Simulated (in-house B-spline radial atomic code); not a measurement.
Whole-atom quantities along the 34-electron series, configuration 1s2 2s2 2p6 3s2 3p6 3d10 4s2 4p1/2(2) 4p3/2(2). Breit and QED terms are first order and not part of the total energy; the density at the nucleus is averaged over the nuclear charge. Computed with a B-spline radial code for spherical atoms: Dirac-Hartree-Fock, jj configuration that fills j = l - 1/2 first, finite nuclei.

For ions that NIST doesn't list, the configuration is carried over from the isoelectronic series.

```json
{"ion": "Db71+", "Z": "105", "E/Z² (Eh)": "-3.1786", "Σ<r²> (bohr²)": "0.70703", "n(0)/Z³ (bohr⁻³)": "13.737", "Lamb diamagnetic shielding (ppm)": "14922.3", "repulsion over attraction": "0.055479", "Breit energy (eV)": "1536.28", "vacuum polarisation (eV)": "-498.1"}
{"ion": "Sg72+", "Z": "106", "E/Z² (Eh)": "-3.1944", "Σ<r²> (bohr²)": "0.68795", "n(0)/Z³ (bohr⁻³)": "14.547", "Lamb diamagnetic shielding (ppm)": "15211.1", "repulsion over attraction": "0.05468", "Breit energy (eV)": "1592.12", "vacuum polarisation (eV)": "-531.59"}
{"ion": "Bh73+", "Z": "107", "E/Z² (Eh)": "-3.2105", "Σ<r²> (bohr²)": "0.6695", "n(0)/Z³ (bohr⁻³)": "15.416", "Lamb diamagnetic shielding (ppm)": "15508.3", "repulsion over attraction": "0.053885", "Breit energy (eV)": "1649.82", "vacuum polarisation (eV)": "-567.49"}
{"ion": "Hs74+", "Z": "108", "E/Z² (Eh)": "?", "Σ<r²> (bohr²)": "?", "n(0)/Z³ (bohr⁻³)": "?", "Lamb diamagnetic shielding (ppm)": "?", "repulsion over attraction": "?", "Breit energy (eV)": "?", "vacuum polarisation (eV)": "?"}
{"ion": "Mt75+", "Z": "109", "E/Z² (Eh)": "-3.2436", "Σ<r²> (bohr²)": "0.63437", "n(0)/Z³ (bohr⁻³)": "17.266", "Lamb diamagnetic shielding (ppm)": "16128.6", "repulsion over attraction": "0.052313", "Breit energy (eV)": "1771", "vacuum polarisation (eV)": "-646.91"}
{"ion": "Ds76+", "Z": "110", "E/Z² (Eh)": "-3.2606", "Σ<r²> (bohr²)": "0.61763", "n(0)/Z³ (bohr⁻³)": "18.264", "Lamb diamagnetic shielding (ppm)": "16452.8", "repulsion over attraction": "0.051535", "Breit energy (eV)": "1834.67", "vacuum polarisation (eV)": "-690.87"}
{"ion": "Rg77+", "Z": "111", "E/Z² (Eh)": "?", "Σ<r²> (bohr²)": "?", "n(0)/Z³ (bohr⁻³)": "?", "Lamb diamagnetic shielding (ppm)": "?", "repulsion over attraction": "?", "Breit energy (eV)": "?", "vacuum polarisation (eV)": "?"}
{"ion": "Cn78+", "Z": "112", "E/Z² (Eh)": "-3.2958", "Σ<r²> (bohr²)": "0.58571", "n(0)/Z³ (bohr⁻³)": "20.613", "Lamb diamagnetic shielding (ppm)": "17135.2", "repulsion over attraction": "0.049983", "Breit energy (eV)": "1968.86", "vacuum polarisation (eV)": "-789.65"}
{"ion": "Fl80+", "Z": "114", "E/Z² (Eh)": "-3.3326", "Σ<r²> (bohr²)": "0.5557", "n(0)/Z³ (bohr⁻³)": "23.282", "Lamb diamagnetic shielding (ppm)": "17864.5", "repulsion over attraction": "0.048443", "Breit energy (eV)": "2112.7", "vacuum polarisation (eV)": "-903.71"}
{"ion": "Mc81+", "Z": "115", "E/Z² (Eh)": "-3.3518", "Σ<r²> (bohr²)": "0.54136", "n(0)/Z³ (bohr⁻³)": "24.833", "Lamb diamagnetic shielding (ppm)": "18250", "repulsion over attraction": "0.047674", "Breit energy (eV)": "2188.65", "vacuum polarisation (eV)": "-967.85"}
{"ion": "Lv82+", "Z": "116", "E/Z² (Eh)": "?", "Σ<r²> (bohr²)": "?", "n(0)/Z³ (bohr⁻³)": "?", "Lamb diamagnetic shielding (ppm)": "?", "repulsion over attraction": "?", "Breit energy (eV)": "?", "vacuum polarisation (eV)": "?"}
{"ion": "Ts83+", "Z": "117", "E/Z² (Eh)": "-3.3914", "Σ<r²> (bohr²)": "0.51393", "n(0)/Z³ (bohr⁻³)": "28.196", "Lamb diamagnetic shielding (ppm)": "19063.1", "repulsion over attraction": "0.046146", "Breit energy (eV)": "2349.01", "vacuum polarisation (eV)": "-1110.86"}
{"ion": "Og84+", "Z": "118", "E/Z² (Eh)": "-3.412", "Σ<r²> (bohr²)": "0.5008", "n(0)/Z³ (bohr⁻³)": "30.109", "Lamb diamagnetic shielding (ppm)": "19494.2", "repulsion over attraction": "0.045382", "Breit energy (eV)": "2433.85", "vacuum polarisation (eV)": "-1191.23"}
```

(1) Fill in the row of Hs74+.

(2) Fill in the row of Rg77+.

(3) Fill in the row of Lv82+.

(4) With what power of Z does the column «Breit energy (eV)» change over this range?

## Answers

(1) E/Z² (Eh): -3.2269; Σ<r²> (bohr²): 0.65164; n(0)/Z³ (bohr⁻³): 16.378; Lamb diamagnetic shielding (ppm): 15814.8; repulsion over attraction: 0.053094; Breit energy (eV): 1709.48; vacuum polarisation (eV): -606.18.

(2) E/Z² (Eh): -3.278; Σ<r²> (bohr²): 0.60142; n(0)/Z³ (bohr⁻³): 19.424; Lamb diamagnetic shielding (ppm): 16788.9; repulsion over attraction: 0.050756; Breit energy (eV): 1900.65; vacuum polarisation (eV): -738.64.

(3) E/Z² (Eh): -3.3713; Σ<r²> (bohr²): 0.52744; n(0)/Z³ (bohr⁻³): 26.424; Lamb diamagnetic shielding (ppm): 18648.4; repulsion over attraction: 0.046911; Breit energy (eV): 2267.31; vacuum polarisation (eV): -1036.44.

(4) A fit of the logarithm of its size against log Z from Z = 105 to 118 has slope 3.94.

Cost: 13 timed runs behind this took 0.31 to 0.66 s of wall time each (median 0.46 s), on one thread (processor not recorded).
